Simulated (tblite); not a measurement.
Compound: C2H11B2NSi.
Numbering: `[BH2:1][SiH2:2][NH:3][B:4]([CH3:5])[CH3:6]` (hydrogens: H7, H8 on B1; H9, H10 on Si2; H11 on N3; H12, H13, H14 on C5; H15, H16, H17 on C6)

Computed with GFN2-xTB (tblite), gas phase: L-BFGS steps from a force-field or distance-geometry start until the largest atomic force falls under 0.01 eV/Å.

The end geometry, which sets the zero of energy:
```
atom  x, y, z in Å
B1     -1.4732    1.8298    0.1381
Si2    -1.8543    0.2265   -0.9228
N3     -0.4548   -0.8360   -0.6965
B4      0.6881   -0.6056    0.0575
C5      1.8514   -1.6848    0.1713
C6      0.8265    0.7711    0.8362
H7     -1.9840    1.9811    1.1889
H8     -1.1130    2.8200   -0.3886
H9     -1.9596    0.3328   -2.3966
H10    -2.9973   -0.6400   -0.5519
H11    -0.5142   -1.7183   -1.1838
H12     1.7443   -2.5057   -0.5346
H13     1.8687   -2.1200    1.1697
H14     2.8322   -1.2403    0.0139
H15     0.9362    0.6396    1.9114
H16    -0.0776    1.3989    0.6852
H17     1.6735    1.3630    0.4926
```

Question: These geometries come from the run, each turned onto the end geometry. Order them by energy, lowest first.
A.
```
atom  x, y, z in Å
B1     -1.5177    1.7319    0.2841
Si2    -1.8277    0.2607   -0.9724
N3     -0.4607   -0.8376   -0.7094
B4      0.6937   -0.5965    0.0239
C5      1.7976   -1.7122    0.2791
C6      0.9028    0.8470    0.6509
H7     -1.9017    1.6285    1.3922
H8     -1.3596    2.8358   -0.0955
H9     -1.8019    0.5097   -2.4326
H10    -3.0099   -0.6137   -0.7956
H11    -0.5588   -1.7500   -1.1287
H12     1.7332   -2.5504   -0.4100
H13     1.6818   -2.1157    1.2847
H14     2.8062   -1.3099    0.2204
H15     1.1694    0.8275    1.7062
H16    -0.0285    1.4470    0.5661
H17     1.6746    1.4100    0.1266
```
B.
```
atom  x, y, z in Å
B1     -1.5319    1.7324    0.2816
Si2    -1.8159    0.2616   -0.9815
N3     -0.4557   -0.8441   -0.7224
B4      0.6980   -0.5854    0.0058
C5      1.7896   -1.7084    0.2805
C6      0.9128    0.8541    0.6396
H7     -1.8655    1.5872    1.4024
H8     -1.4522    2.8511   -0.0746
H9     -1.7824    0.5015   -2.4480
H10    -3.0024   -0.5946   -0.7764
H11    -0.5658   -1.7651   -1.1212
H12     1.7265   -2.5558   -0.3995
H13     1.6504   -2.0964    1.2907
H14     2.8041   -1.3171    0.2289
H15     1.1541    0.8046    1.6991
H16     0.0100    1.4934    0.5398
H17     1.7192    1.3931    0.1454
```
C.
```
atom  x, y, z in Å
B1     -1.5256    1.7675    0.2436
Si2    -1.8225    0.2553   -0.9673
N3     -0.4710   -0.8512   -0.6682
B4      0.6892   -0.6027    0.0535
C5      1.8125   -1.7119    0.2432
C6      0.8862    0.8291    0.7104
H7     -1.9952    1.7493    1.3244
H8     -1.2737    2.8386   -0.1748
H9     -1.7801    0.4670   -2.4336
H10    -3.0073   -0.6108   -0.7753
H11    -0.5644   -1.7615   -1.0952
H12     1.7283   -2.5307   -0.4680
H13     1.7435   -2.1482    1.2392
H14     2.8149   -1.2979    0.1569
H15     1.2134    0.7931    1.7479
H16    -0.0668    1.3996    0.6938
H17     1.6113    1.4273    0.1596
```
D.
```
atom  x, y, z in Å
B1     -1.9533    1.7402    0.3623
Si2    -1.8161    0.2796   -0.9387
N3     -0.4606   -0.7991   -0.6236
B4      0.7731   -0.5756   -0.0037
C5      1.7955   -1.7652    0.2816
C6      1.1418    0.8851    0.4991
H7     -2.2169    1.5357    1.4857
H8     -1.8434    2.8649    0.0491
H9     -1.6986    0.6809   -2.3647
H10    -2.9618   -0.6662   -0.9104
H11    -0.6297   -1.7443   -0.9358
H12     1.7209   -2.6069   -0.4058
H13     1.6216   -2.1654    1.2804
H14     2.8226   -1.4089    0.2712
H15     0.9282    0.9766    1.5623
H16     0.5718    1.6615   -0.0075
H17     2.1976    1.1192    0.3885
```
E.
```
atom  x, y, z in Å
B1     -2.1020    1.5836    0.3157
Si2    -1.8324    0.1249   -0.9360
N3     -0.2223   -0.4815   -0.9284
B4      0.9279   -0.3710   -0.1268
C5      1.5641   -1.7744    0.3444
C6      1.4164    1.0062    0.5617
H7     -2.4809    1.3694    1.3886
H8     -2.0163    2.7226    0.0947
H9     -2.1416    0.4522   -2.3062
H10    -2.7688   -0.9407   -0.6419
H11    -0.1391   -1.3054   -1.4763
H12     1.2710   -2.6206   -0.2625
H13     1.2196   -2.0065    1.3571
H14     2.6447   -1.8225    0.3841
H15     1.1309    1.0759    1.6190
H16     1.0287    1.8968    0.0808
H17     2.4930    1.1029    0.5222
```

Answer: C (0.005 eV), A (0.012 eV), B (0.021 eV), D (0.191 eV), E (0.597 eV).

In the order of the answer:

```tsv
step	E above end (eV)	largest force (eV/Å)	rms force component (eV/Å)	rms distance from end (Å)	rms bond change (Å)	bond most changed (Å)
126	0.005	0.02	0.006	0.189	0.001	Si2–H10 -0.001
95	0.012	0.04	0.015	0.236	0.001	Si2–N3 +0.001
83	0.021	0.09	0.035	0.253	0.002	Si2–H9 +0.005
46	0.191	0.13	0.044	0.471	0.007	C6–H16 -0.023
27	0.597	1.13	0.349	0.685	0.024	Si2–N3 -0.051
```

The cost below is that of the whole relaxation. The run took 1.6 s wall on an Arm Neoverse N1 with one thread, no GPU, shared host with 64 logical CPUs at a one-minute load of 60.
